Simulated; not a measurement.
C3H4N, SMILES `C#C[N+]C` (charge 1, multiplicity 1).

Cartesian coordinates (Å):
```xyz
8

C      2.2157     0.3067    -0.2773
C      1.0365    -0.0551    -0.4368
N     -0.0867    -0.5199    -0.6994
C     -1.3230    -0.1233    -0.1523
H      3.2156     0.6549    -0.1040
H     -1.7943    -1.0449     0.2345
H     -1.2856     0.6788     0.5803
H     -1.9782     0.1029    -1.0129
```
Charge +1, spin multiplicity 1.

Problem. Give the natural occupations of the active orbitals, the CASSCF energy and the corrected energy for frozen-core fic-MRCISD+Q@CASSCF(2e,2o)/cc-pVTZ // B3LYP-D3(BJ)/def2-TZVP.

Solution. 
```json
{
 "natural_occupations": "1.88, 0.12",
 "CASSCF energy": "-170.0410 Ha",
 "corrected_energy": "-170.6781 Ha",
 "weight_of_the_reference": "0.864"
}
```
